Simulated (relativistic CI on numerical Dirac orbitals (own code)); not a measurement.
Judd-Ofelt analysis for Cm5+

These numbers are calculated, not measured: Dirac-Coulomb-Breit CI, KLI orbitals optimised for each configuration, model QED, valence Slater integrals scaled by 0.8 (own radial code, finite nucleus).

Configuration 5f5 alone, in intermediate coupling. Take Ω₂ = 6.42, Ω₄ = 1.16, Ω₆ = 1.34 (10⁻²⁰ cm²) and refractive index n = 2.02 as given. A_ED = 64π⁴e²ν³ n(n² + 2)²/[27h(2J + 1)] Σ Ω_λ |U^λ|², in Gaussian units with ν in cm⁻¹, and A_MD is n³ times the free-ion magnetic-dipole rate; a dash marks a rate that is forbidden or under 2 % of the level's free-ion decay.

Emitting level 6F°_5/2 at 9482 cm⁻¹ (radiative decay alone: multiphonon quenching in a host is left out, and the level can lie too high or too low):

| To | ν (cm⁻¹) | U² squared | U⁴ squared | U⁶ squared | Free-ion A(M1) (s⁻¹) |
| --- | --- | --- | --- | --- | --- |
| 6H°_5/2 | 9482 | 0.0112 | 0.3767 | 0.0000 | 11 |
| 6H°_7/2 | 4294 | 0.2983 | 0.0093 | 0.1351 | 0.326 |

Q: Give the rates, branching ratios and the radiative lifetime.

A: The rates are:

```
     To  λ (nm)  A_ED (s⁻¹)  A_MD (s⁻¹)  β (%)
6H°_5/2    1055         434        91.1   75.6
6H°_7/2    2329         167        2.68   24.4
```

τ_rad = 1.44e-03 s. Computed level positions enter as ν³, so measured ones would change the rates. For the strongest line (1055 nm) and an assumed effective width Δλ = 33 nm (300 cm⁻¹), the Füchtbauer-Ladenburg formula σ = λ⁴A/(8πcn²Δλ) gives a peak emission cross-section of 0.63 × 10⁻²⁰ cm². The line to 6H°_7/2 has a large U² element and is therefore hypersensitive to the surroundings through Ω₂.

The calculation behind this needed 0.41 s of wall time on one thread (processor not recorded).
